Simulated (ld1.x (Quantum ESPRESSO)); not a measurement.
**Building the ultrasoft potential for lithium (LDA (PZ), scalar-relativistic).**

lithium, ultrasoft, made with ld1.x (Quantum ESPRESSO) 7.5 (LDA (PZ), scalar-relativistic). Core none, reference 1s2 2s1 2p0. Waves: 1s (bound): rcut 0.90, rcutus 1.05 bohr; 2s (bound): rcut 0.90, rcutus 1.05 bohr; 2p (bound, empty): rcut 3.50, rcutus 4.55 bohr; 2p channel at 0.35 Ry: rcut 3.50, rcutus 4.55 bohr; 3d channel at -0.15 Ry: rcut 3.25, rcutus 3.45 bohr. Local part: all-electron potential smoothed inside 4.30 bohr (lloc = -1). Core correction: none. Augmentation charge: PSQ, inside the norm-conserving radii.

All-electron outer shells of the reference configuration (LDA (PZ), scalar-relativistic, ld1.x):

```json
{"shell": "1s", "level (eV)": "-51.10", "outermost node (bohr)": "–", "outermost maximum (bohr)": "0.36"}
{"shell": "2s", "level (eV)": "-2.88", "outermost node (bohr)": "0.84", "outermost maximum (bohr)": "3.12"}
{"shell": "2p", "level (eV)": "-1.13", "outermost node (bohr)": "–", "outermost maximum (bohr)": "3.91"}
```

(1) Estimate the cutoffs (Ry, on a coarse ladder) from which the occupation-weighted sum of valence levels, in a spherical-Bessel basis at the reference potential, stays within 10 and 1 mRy of its value at 400 Ry.

(2) What does a ghost test show?

(3) Is the overlap operator S = 1 + Σ q|β⟩⟨β| positive definite (Bessel basis up to 400 Ry)?

(4) Which valence shell sets the plane-wave cutoff?

## Answers

(1) 50 Ry and 80 Ry.

(2) No extra level below or beside the all-electron valence levels (s, p, d, f tested).

(3) Yes: its lowest eigenvalue is 0.72 (p channel).

(4) 2s: its level needs 70 Ry to come within 1 mRy, against 50 Ry for 1s.

6 of 6 tests not solved or not reliable. Not counted: 1s2 2s0 2p1 (solver errors, printed error -88.9 eV); 1s2 2s1 2p0 (spin-polarised) (solver errors, printed error -82.4 eV); 1s2 2s0.5 2p0 (solver errors, printed error -81.6 eV); 3 more.

Timing: the run behind this needed 3.6 s of wall time on one thread (processor not recorded).
